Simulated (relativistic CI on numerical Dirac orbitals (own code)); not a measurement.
## Energy levels of Mc65+

Calculated at this level of theory: Dirac-Coulomb-Breit CI, separate exchange-only KLI orbitals for each configuration, a model potential for QED, unscaled Slater integrals (own radial code, finite nucleus).

Configuration list (outside the closed core [Ar] 3d10): 4s2.4p6.4d10.4f4, 4s2.4p6.4d9.4f5, 4s2.4p6.4d10.4f3.5s, 4s2.4p5.4d10.4f5, 4s2.4p6.4d10.4f2.5s2, 4s2.4p6.4d10.4f3.5p, 4s2.4p6.4d9.4f4.5s, 4s.4p6.4d10.4f5, 4s2.4p6.4d10.4f2.5s.5p, 4s2.4p6.4d10.4f3.5d, 4s2.4p6.4d9.4f3.5s2, 4s2.4p6.4d10.4f2.5s.5d, 4s2.4p6.4d10.4f2.5p2, 4s2.4p6.4d10.4f3.5f, 4s2.4p6.4d10.4f3.5g, 4s2.4p6.4d10.4f2.5p.5d, 4p6.4d10.4f6, 4s2.4p6.4d10.4f3.6s, 4s2.4p5.4d10.4f3.5s2, 4s2.4p6.4d10.4f3.6d. Levels of other configurations are missing.

The lowest level is 4s2.4p6.4d10.4f4 3H_4, with 41 % of that term; Hund's rules for 4s2.4p6.4d10.4f4 give 5I with J = 4, of which the calculation keeps J, while another term leads.

```tsv
No.	Configuration	Term	J	E (eV)	%	Landé g	jj configuration (%)
1	4s2.4p6.4d10.4f4	3H	4	0.000	41	0.799	4f5/2^4 (98)
2	4s2.4p6.4d10.4f4	3F	2	8.030	40	0.847	4f5/2^4 (99)
3	4s2.4p6.4d10.4f4	3P	0	26.221	61		4f5/2^4 (99)
4	4s2.4p6.4d10.4f4	5I	5	45.261	62	0.948	4f5/2^3 4f7/2 (98)
5	4s2.4p6.4d10.4f4	5I	4	49.592	37	0.936	4f5/2^3 4f7/2 (98)
6	4s2.4p6.4d10.4f4	5F	1	51.895	55	0.287	4f5/2^3 4f7/2 (99)
7	4s2.4p6.4d10.4f4	3K	6	52.575	44	0.956	4f5/2^3 4f7/2 (97)
8	4s2.4p6.4d10.4f4	3L	7	53.245	39	0.970	4f5/2^3 4f7/2 (98)
9	4s2.4p6.4d10.4f4	3M	8	53.708	36	0.981	4f5/2^3 4f7/2 (99)
10	4s2.4p6.4d10.4f4	3G	3	53.965	48	0.927	4f5/2^3 4f7/2 (99)
11	4s2.4p6.4d10.4f4	5G	2	54.620	37	0.786	4f5/2^3 4f7/2 (99)
12	4s2.4p6.4d10.4f4	3F	3	55.845	35	1.073	4f5/2^3 4f7/2 (99)
13	4s2.4p6.4d10.4f4	3P	2	57.912	30	1.255	4f5/2^3 4f7/2 (98)
14	4s2.4p6.4d10.4f4	3I	5	60.746	25	1.030	4f5/2^3 4f7/2 (98)
15	4s2.4p6.4d10.4f4	3F	4	65.707	30	1.089	4f5/2^3 4f7/2 (98)
16	4s2.4p6.4d10.4f4	5D	1	69.942	55	1.489	4f5/2^3 4f7/2 (99)
17	4s2.4p6.4d10.4f4	3H	6	73.718	28	1.026	4f5/2^3 4f7/2 (98)
18	4s2.4p6.4d10.4f4	3G	4	74.158	25	1.048	4f5/2^3 4f7/2 (95)
19	4s2.4p6.4d10.4f4	3F	3	78.913	29	1.105	4f5/2^3 4f7/2 (95)
20	4s2.4p6.4d10.4f4	3H	5	78.952	28	1.061	4f5/2^3 4f7/2 (93)
21	4s2.4p6.4d10.4f4	5D	2	79.292	26	1.204	4f5/2^3 4f7/2 (94)
22	4s2.4p6.4d10.4f4	5I	6	94.572	65	1.024	4f5/2^2 4f7/2^2 (98)
23	4s2.4p6.4d10.4f4	5I	7	98.848	44	1.039	4f5/2^2 4f7/2^2 (97)
24	4s2.4p6.4d10.4f4	3M	8	100.372	39	1.047	4f5/2^2 4f7/2^2 (98)
25	4s2.4p6.4d10.4f4	5I	5	101.735	23	1.078	4f5/2^2 4f7/2^2 (97)
26	4s2.4p6.4d10.4f4	3H	4	101.743	24	0.990	4f5/2^2 4f7/2^2 (98)
27	4s2.4p6.4d10.4f4	5F	2	103.117	61	0.980	4f5/2^2 4f7/2^2 (99)
28	4s2.4p6.4d10.4f4	3G	3	103.731	42	0.962	4f5/2^2 4f7/2^2 (99)
29	4s2.4p6.4d10.4f4	3M	9	105.172	74	1.025	4f5/2^2 4f7/2^2 (100)
30	4s2.4p6.4d10.4f4	3P	1	105.308	62	0.998	4f5/2^2 4f7/2^2 (99)
31	4s2.4p6.4d10.4f4	5S	2	105.645	44	1.327	4f5/2^2 4f7/2^2 (98)
32	4s2.4p6.4d10.4f4	3L	8	106.161	57	1.006	4f5/2^2 4f7/2^2 (99)
33	4s2.4p6.4d10.4f4	3F	4	107.201	41	1.200	4f5/2^2 4f7/2^2 (99)
34	4s2.4p6.4d10.4f4	3I	6	108.413	40	1.020	4f5/2^2 4f7/2^2 (99)
35	4s2.4p6.4d10.4f4	3P	0	108.551	89		4f5/2^2 4f7/2^2 (99)
36	4s2.4p6.4d10.4f4	3H	5	108.760	34	1.021	4f5/2^2 4f7/2^2 (98)
37	4s2.4p6.4d10.4f4	5G	4	109.066	42	1.096	4f5/2^2 4f7/2^2 (95)
38	4s2.4p6.4d10.4f4	3F	2	109.133	37	0.714	4f5/2^2 4f7/2^2 (99)
39	4s2.4p6.4d10.4f4	3I	7	109.966	33	1.024	4f5/2^2 4f7/2^2 (98)
40	4s2.4p6.4d10.4f4	3D	3	110.195	35	1.158	4f5/2^2 4f7/2^2 (98)
41	4s2.4p6.4d10.4f4	1I	6	111.293	34	1.053	4f5/2^2 4f7/2^2 (97)
42	4s2.4p6.4d10.4f4	1N	10	112.636	61	1.027	4f5/2^2 4f7/2^2 (99)
43	4s2.4p6.4d10.4f4	3H	4	115.152	40	1.085	4f5/2^2 4f7/2^2 (99)
44	4s2.4p6.4d10.4f4	3H	5	115.651	31	1.054	4f5/2^2 4f7/2^2 (96)
45	4s2.4p6.4d10.4f4	3K	6	116.557	42	1.057	4f5/2^2 4f7/2^2 (98)
46	4s2.4p6.4d10.4f4	5D	2	118.213	56	1.289	4f5/2^2 4f7/2^2 (97)
47	4s2.4p6.4d10.4f4	3H	5	118.774	30	1.105	4f5/2^2 4f7/2^2 (94)
48	4s2.4p6.4d10.4f4	3G	4	119.015	51	0.979	4f5/2^2 4f7/2^2 (99)
49	4s2.4p6.4d10.4f4	3F	3	119.104	46	1.071	4f5/2^2 4f7/2^2 (96)
50	4s2.4p6.4d10.4f4	1L	8	119.625	54	1.039	4f5/2^2 4f7/2^2 (99)
51	4s2.4p6.4d10.4f4	3G	3	120.115	33	1.043	4f5/2^2 4f7/2^2 (97)
52	4s2.4p6.4d10.4f4	3K	7	121.886	53	1.060	4f5/2^2 4f7/2^2 (99)
53	4s2.4p6.4d10.4f4	5D	0	122.172	58		4f5/2^2 4f7/2^2 (98)
54	4s2.4p6.4d10.4f4	3H	5	125.858	40	0.991	4f5/2^2 4f7/2^2 (96)
55	4s2.4p6.4d10.4f4	1I	6	126.543	50	1.020	4f5/2^2 4f7/2^2 (98)
56	4s2.4p6.4d10.4f4	3G	3	127.061	43	0.998	4f5/2^2 4f7/2^2 (97)
57	4s2.4p6.4d10.4f4	3G	4	128.211	30	1.032	4f5/2^2 4f7/2^2 (97)
58	4s2.4p6.4d10.4f4	3P	2	128.531	32	1.090	4f5/2^2 4f7/2^2 (96)
59	4s2.4p6.4d10.4f4	3P	1	131.254	44	1.063	4f5/2^2 4f7/2^2 (96)
60	4s2.4p6.4d10.4f4	3H	4	136.553	47	0.956	4f5/2^2 4f7/2^2 (94)
61	4s2.4p6.4d10.4f4	3F	2	138.638	54	0.981	4f5/2^2 4f7/2^2 (94)
62	4s2.4p6.4d10.4f4	3H	6	140.516	68	1.125	4f5/2^2 4f7/2^2 (95)
63	4s2.4p6.4d10.4f4	1G	4	145.886	46	1.072	4f5/2^2 4f7/2^2 (92)
64	4s2.4p6.4d10.4f4	5I	7	146.600	46	1.071	4f5/2 4f7/2^3 (98)
65	4s2.4p6.4d10.4f4	5I	8	149.268	47	1.089	4f5/2 4f7/2^3 (97)
66	4s2.4p6.4d10.4f4	3L	9	155.232	74	1.074	4f5/2 4f7/2^3 (100)
67	4s2.4p6.4d10.4f4	3G	4	155.912	39	1.038	4f5/2 4f7/2^3 (96)
68	4s2.4p6.4d10.4f4	5F	5	156.047	27	1.109	4f5/2 4f7/2^3 (98)
69	4s2.4p6.4d10.4f4	3F	2	156.791	28	1.225	4f5/2 4f7/2^3 (74)
70	4s2.4p6.4d10.4f4	3D	1	156.836	56	0.683	4f5/2 4f7/2^3 (100)
```

Energies count from the lowest computed level. Filled j subshells are mostly left out of the jj labels.

The mean weight of the leading LS term, summed over parents, in these 70 levels is 44 %, and that of the leading jj configuration (from the same eigenvectors) 97 %, so jj coupling describes them better and the LS labels are nominal.

At this charge energies of transitions that change n are usually good to better than 1 %, and those within a shell (Δn = 0) to a few per cent.

LS names give the leading component of a level, which can be under half, so a name can repeat, a term be missing and a line seem to break the LS rules.

Run time: the calculation behind this took 15 s (wall time) on one thread (processor not recorded).
